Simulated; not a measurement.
Geometry (Å), basis def2-TZVPD:
```xyz
3

Al     0.00000     0.00000     0.00000
O      0.00000     0.00000     1.64977
O      0.00000     0.00000    -1.64977
```

Output of a run of the program:

```
Functional definition: CAM-B3LYP
integrals: 0.04 GiB planned
641 factors; their error is unknown
integrals: 0.07 GiB planned
185 factors; integrals over basis functions are off by at most 8.8e-5 eV
mean field: 0.51 GiB planned
mean field evaluation 1: about -10665.8398 eV, gradient 5.9e1 eV
mean field evaluation 2: about -10648.6322 eV, gradient 8.8e1 eV
mean field evaluation 4: about -10678.0432 eV, gradient 1.2e0 eV
mean field evaluation 8: about -10678.0493 eV, gradient 1.6e-1 eV
mean field evaluation 16: about -10678.0684 eV, gradient 9.3e-4 eV
mean field evaluation 32: about -10679.6684 eV, gradient 7.8e-6 eV
mean field -10679.66843847 eV, -392.4705761747 hartree, gradient 7.7e-6 eV, S^2 2.006735; 4 other end points of the search recorded, 0 dependent functions left out
reference -10679.66854879 eV, -392.4705802288 hartree; 15, 13 occupied and 108, 110 virtual orbitals, 641 factors
Total energy: -10679.66854879 eV, -392.4705802288 hartree
```

Q: Write an input that produces this run.

A: One answer among several that fit: 
Input:
```yaml
crystal:
  periodic: [false, false, false]
  atoms:
    - {symbol: Al, position_ang: [0.00000000, 0.00000000, 0.00000000]}
    - {symbol: O, position_ang: [0.00000000, 0.00000000, 1.64976943]}
    - {symbol: O, position_ang: [-0.00000000, -0.00000000, -1.64976943]}
basis:
  gaussian:
    orbitals: def2-TZVPD
hamiltonian:
  xc: {name: CAM-B3LYP}
total_charge: 1
magnetization: {spin_polarized: true, initial_magnetization: 2}
```

This state (charge 1, triplet) is run at the relaxed geometry of the species with charge 0 and multiplicity 2.
